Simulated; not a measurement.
All-electron atom: Os4+ in [Xe] 4f14 5d4. All-electron calculation, scalar-relativistic Kohn-Sham, PBE, spin-polarised, spherical densities, finite nucleus; open shells are filled with parallel spins first (spin-orbit coupling, left out, can overturn this in heavy ions); Fermi nuclear charge, rms radius 5.4126 fm. Program: a radial shooting solver on a logarithmic mesh with Libxc functionals.

Normalised radial functions P(r) = r R(r), r in bohr:

| r | 5p up | 5d up | 5d down |
|---|---|---|---|
| 0.001351 | 0.0033 | 0.0000 | 0.0000 |
| 0.001787 | 0.0052 | 0.0000 | 0.0000 |
| 0.002384 | 0.0084 | 0.0001 | 0.0001 |
| 0.003154 | 0.0133 | 0.0001 | 0.0001 |
| 0.004207 | 0.0213 | 0.0003 | 0.0003 |
| 0.005566 | 0.0333 | 0.0007 | 0.0007 |
| 0.007423 | 0.0520 | 0.0015 | 0.0015 |
| 0.009822 | 0.0786 | 0.0031 | 0.0031 |
| 0.0131 | 0.1167 | 0.0065 | 0.0065 |
| 0.01733 | 0.1641 | 0.0130 | 0.0131 |
| 0.02312 | 0.2186 | 0.0260 | 0.0262 |
| 0.03059 | 0.2631 | 0.0490 | 0.0493 |
| 0.0408 | 0.2724 | 0.0884 | 0.0889 |
| 0.05398 | 0.2097 | 0.1453 | 0.1462 |
| 0.072 | 0.0453 | 0.2170 | 0.2183 |
| 0.09526 | -0.1845 | 0.2748 | 0.2764 |
| 0.1271 | -0.3712 | 0.2712 | 0.2727 |
| 0.1681 | -0.3296 | 0.1523 | 0.1530 |
| 0.2242 | 0.0196 | -0.0923 | -0.0933 |
| 0.2967 | 0.4482 | -0.3431 | -0.3453 |
| 0.3957 | 0.5496 | -0.4198 | -0.4214 |
| 0.5236 | 0.1080 | -0.1981 | -0.1966 |
| 0.6983 | -0.6094 | 0.2536 | 0.2593 |
| 0.9239 | -1.0558 | 0.6851 | 0.6897 |
| 1.232 | -0.9999 | 0.9001 | 0.8953 |
| 1.63 | -0.6199 | 0.8159 | 0.8071 |
| 2.175 | -0.2437 | 0.5308 | 0.5349 |
| 2.877 | -0.0595 | 0.2457 | 0.2544 |
| 3.838 | -0.0073 | 0.0706 | 0.0756 |
| 5.078 | -0.0004 | 0.0115 | 0.0133 |

5p up: eigenvalue -96.927 eV, 3 radial nodes at r = 0.0764, 0.221, 0.548 bohr, <r> = 1.15 bohr, 90 % of the charge inside 1.67 bohr. 5d up: eigenvalue -49.555 eV, 2 radial nodes at r = 0.203, 0.600 bohr, <r> = 1.53 bohr, 90 % of the charge inside 2.28 bohr. 5d down (empty): eigenvalue -46.096 eV, 2 radial nodes at r = 0.203, 0.599 bohr, <r> = 1.54 bohr, 90 % of the charge inside 2.31 bohr.

Run time: the calculation behind this took 0.37 s of wall time on one thread (processor not recorded).
